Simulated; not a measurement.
Values are calculated unless marked as measured or tabulated.
Valence configurations of U IV (all share [Rn]). Level of theory: scalar-relativistic Kohn-Sham, BLYP, spin-polarised, spherical densities, point nucleus; open shells are filled with parallel spins first (spin-orbit coupling, left out, can overturn this in heavy ions) (a radial shooting solver on a logarithmic mesh with Libxc functionals). Energies are relative to 5f3; eigenvalues in eV for spin up.

| valence | E (eV) | moment (Bohr magnetons) | e(5f) | e(6d) | e(7p) | e(7s) |
|---|---|---|---|---|---|---|
| 5f3 | 0.000 | 3 | -26.191 | - | - | - |
| 5f1 7p2 | 28.493 | 3 | -39.261 | - | -20.347 | - |
| 5f1 6d2 | 11.324 | 3 | -33.189 | -25.528 | - | - |
| 5f2.5 7p0.5 | 5.458 | 3 | -29.331 | - | -17.452 | - |
| 5f2 7s1 | 5.634 | 3 | -31.371 | - | - | -24.127 |
| 6d1 7p2 | 39.434 | 3 | - | -31.130 | -20.812 | - |
| 6d1.5 7p1.5 | 34.356 | 3 | - | -30.150 | -20.167 | - |
| 5f2 6d1 | 4.656 | 3 | -29.616 | -24.038 | - | - |
| 7s1 7p2 | 42.634 | 3 | - | - | -21.486 | -28.924 |

NIST lists [Rn] 5f3 as the ground configuration; this level of theory agrees among the configurations tried. The energies are those of spherical high-spin densities, not of single terms.

Cost: 9 timed runs behind this took 0.38 to 0.44 s of wall time each (median 0.41 s), on one thread (processor not recorded).
